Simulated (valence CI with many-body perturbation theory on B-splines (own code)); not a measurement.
**At LIII: key properties**

Computed by relativistic CI+MBPT: five valence electrons over a frozen Dirac-Fock core [Ar] 3d10, radial functions for each j: 9 s, 9 p, 8 d, 6 f, 3 g, 1 h, with the one-electron correlation potential Σ1 (screened to all orders), the two-electron term Σ2, the three-electron term Σ3, Breit, model QED; selected single and double excitations, second order for the rest, scaled by the run's own slope (own B-spline code, finite nucleus).

No measured spectrum was set against this ion. As an estimate, large intervals hold to a few tenths of a per cent, small ones and those within an open d or f shell to about a per cent. Among the levels kept, up to 670 cm⁻¹ of a level comes from second order outside the variational space, and about a tenth of that is noise between levels of different J, which matters for small intervals.

Levels are named by their leading jj configuration (3d3/2^4 stands for four electrons in 3d with j = 3/2), which in mixed levels can hold well under half, so a name can repeat and another be missing.

Rates and lifetimes use the calculated energies. Strong lines usually hold to 10 to 20 %, long lifetimes can be off by a factor of two.

Question: What is the ground level?

Answer: (4s^2 4p1/2^2 4p3/2) J=3/2, composition 48 % 4s²4p³ ²P° + 27 % 4s²4p³ ²D° + 24 % 4s²4p³ ⁴S°, g = 1.346.

Question: What are the static dipole polarisabilities of the lowest levels?

Answer: (4s^2 4p1/2^2 4p3/2) J=3/2 0.0160 (tensor 0.00096) bohr³, of which the core gives 0.00104.

Question: Among levels below 539.87 eV, which E1 lines absorb most strongly from the ground level?

Answer: to (4s^2 4p1/2 4p3/2 4d3/2) J=5/2 at 3.017 nm, f = 0.775; to (4s^2 4p1/2 4p3/2 4d3/2) J=3/2 at 3.001 nm, f = 0.684; to (4s 4p1/2^2 4p3/2^2) J=3/2 at 3.623 nm, f = 0.291.

Question: What is the ionisation energy?

Answer: 3044.6 eV; NIST lists 3042 ± 4 eV (theoretical).

Question: How well does LS coupling describe the low levels?

Answer: Among the lowest 20 levels the leading LS term, summed over configurations, holds 55 % on average. For single configurations the figures are 54 % in LS and 97 % in jj coupling. Terms mix most in the J = 5/2 level at 244.41 eV, where the leading one holds 33 %.

Run time: the calculation behind this needed 77 s of wall time on one thread of Arm Neoverse V1. The host was shared, so the time is rough.
